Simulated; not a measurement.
The numbers below are computed, except where a source is named.
Species: Tb+. Configuration: [Xe] 4f9 6s1.

Level of theory: Dirac Kohn-Sham, LDA (Slater exchange, Perdew-Zunger correlation), spin-unpolarised, spherical densities, finite nucleus; open shells are shared between the two j in proportion to 2j + 1; Fermi nuclear charge, rms radius 5.06 fm (a radial shooting solver on a logarithmic mesh with Libxc functionals).

Energy parts (eV):
part                      energy
total                 -318644.62
kinetic                348342.86
electron-nucleus      -784164.36
Hartree                123959.65
exchange-correlation    -6782.77

Orbitals (lengths in bohr, moments of r in powers of bohr; r(90%) holds 90 % of the orbital's charge):
| orbital | occ. | eigenvalue (eV) | r(90%) | <r^4> |
|---|---|---|---|---|
| 1s1/2 | 2 | -51753.70 | 0.0390 | 1.066e-06 |
| 2s1/2 | 2 | -8581.507 | 0.142 | 0.0001679 |
| 2p1/2 | 2 | -8159.339 | 0.125 | 0.0001035 |
| 2p3/2 | 4 | -7413.642 | 0.135 | 0.0001371 |
| 3s1/2 | 2 | -1907.736 | 0.351 | 0.006495 |
| 3p1/2 | 2 | -1723.549 | 0.344 | 0.005877 |
| 3p3/2 | 4 | -1569.674 | 0.362 | 0.007254 |
| 3d3/2 | 4 | -1250.860 | 0.334 | 0.005205 |
| 3d5/2 | 6 | -1217.253 | 0.340 | 0.005556 |
| 4s1/2 | 2 | -382.4061 | 0.779 | 0.1604 |
| 4p1/2 | 2 | -310.2352 | 0.806 | 0.1819 |
| 4p3/2 | 4 | -275.7980 | 0.850 | 0.2253 |
| 4d3/2 | 4 | -156.6633 | 0.930 | 0.3224 |
| 4d5/2 | 6 | -150.4441 | 0.946 | 0.3457 |
| 5s1/2 | 2 | -54.0217 | 1.92 | 5.895 |
| 5p1/2 | 2 | -34.5533 | 2.21 | 10.32 |
| 5p3/2 | 4 | -30.1169 | 2.37 | 13.66 |
| 4f5/2 | 3.85714 | -10.1037 | 1.57 | 4.179 |
| 4f7/2 | 5.14286 | -9.3152 | 1.61 | 4.820 |
| 6s1/2 | 1 | -9.0071 | 5.40 | 360.9 |
| 5d3/2 | 0 | -7.3757 | 4.39 | 157.8 |
| 5d5/2 | 0 | -7.1175 | 4.51 | 175.7 |
| 6p1/2 | 0 | -5.8254 | 6.69 | 853.3 |
| 6p3/2 | 0 | -5.4258 | 7.03 | 1041 |

The highest occupied level is 6s1/2 at -9.007 eV. The density falls to 0.001 e/bohr^3 at r = 4.44 bohr.

The calculation behind this took 0.25 s of wall time on one thread of Arm Neoverse N1. The host was shared, so the time is rough.
